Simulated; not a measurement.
Charge is removed step by step from the 6p down level of Bk2+, starting from [Hg] 5f9 6p(up 3, down 3). Method: scalar-relativistic Kohn-Sham, BLYP, spin-polarised, spherical densities, finite nucleus; open shells are filled with parallel spins first (spin-orbit coupling, left out, can overturn this in heavy ions); Fermi nuclear charge, rms radius 5.82 fm (estimated from 0.836 A^(1/3) + 0.57 fm); computed with a radial shooting solver on a logarithmic mesh with Libxc functionals.

| removed (e) | E - E(0) (eV) | eigenvalue (eV) | E minus straight line (eV) |
|---|---|---|---|
| 0 | 0.000 | -36.603 | 0.000 |
| 0.1 | 3.711 | -37.726 | -0.515 |
| 0.2 | 7.535 | -38.857 | -0.918 |
| 0.3 | 11.472 | -39.996 | -1.208 |
| 0.4 | 15.523 | -41.141 | -1.383 |
| 0.5 | 19.689 | -42.294 | -1.443 |
| 0.6 | 23.970 | -43.452 | -1.388 |
| 0.7 | 28.368 | -44.618 | -1.217 |
| 0.8 | 32.883 | -45.789 | -0.929 |
| 0.9 | 37.514 | -46.967 | -0.523 |
| 1 | 42.264 | -48.150 | 0.000 |

Removing the whole electron costs 42.264 eV by Delta-SCF, against 36.603 eV from minus the eigenvalue at the starting occupation. Slater's transition state (half an electron removed) gives 42.294 eV. Integrating minus the eigenvalue over the occupation (Janak's theorem) gives 42.321 eV. In this scalar-relativistic scheme the density is built from large components alone, so the theorem holds only approximately. The mean slope of the eigenvalue, de/dn, is 11.5 eV per electron.

Timing: 11 timed runs behind this needed 0.45 to 0.47 s of wall time each (median 0.46 s), on one thread (processor not recorded).
